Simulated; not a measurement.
Question: The mean radii <r> (bohr) of the occupied orbitals of an atom or ion are listed with their occupations. All-electron calculation, Dirac Kohn-Sham, PBEsol, spin-unpolarised, spherical densities, point nucleus. Program: a radial shooting solver on a logarithmic mesh with Libxc functionals.

| orbital | occ. | <r> |
|---|---|---|
| 1s1/2 | 2 | 0.01082 |
| 2s1/2 | 2 | 0.04452 |
| 2p1/2 | 2 | 0.03520 |
| 2p3/2 | 4 | 0.04758 |
| 3s1/2 | 2 | 0.1173 |
| 3p1/2 | 2 | 0.1092 |
| 3p3/2 | 4 | 0.1313 |
| 3d3/2 | 4 | 0.1122 |
| 3d5/2 | 6 | 0.1184 |
| 4s1/2 | 2 | 0.2521 |
| 4p1/2 | 2 | 0.2486 |
| 4p3/2 | 4 | 0.2897 |
| 4d3/2 | 4 | 0.2818 |
| 4d5/2 | 6 | 0.2931 |
| 4f5/2 | 6 | 0.2732 |
| 4f7/2 | 8 | 0.2785 |
| 5s1/2 | 2 | 0.5022 |
| 5p1/2 | 2 | 0.5136 |
| 5p3/2 | 4 | 0.5928 |
| 5d3/2 | 4 | 0.6296 |
| 5d5/2 | 6 | 0.6531 |
| 6s1/2 | 2 | 0.9873 |
| 6p1/2 | 2 | 1.042 |
| 5f5/2 | 6 | 0.7506 |
| 5f7/2 | 1 | 0.7636 |
| 6p3/2 | 4 | 1.192 |
| 6d3/2 | 1 | 1.346 |

Name the element and its charge. Open shells, if any, fill j = l - 1/2 first.

Answer: Z = 106, seaborgium, charge +12: Sg12+ in [Rn] 5f7 6d1. The 1s radius gives Z: for a bare nucleus <r> = (2 gamma + 1)/(2Z) with gamma = sqrt(1 - (Z/c)^2), 0.0107 bohr for Z = 106, and screening makes it slightly larger (0.01082 here). The occupations add up to 94, and the charge is Z minus that.

The run behind this needed 0.24 s of wall time on one thread (processor not recorded).
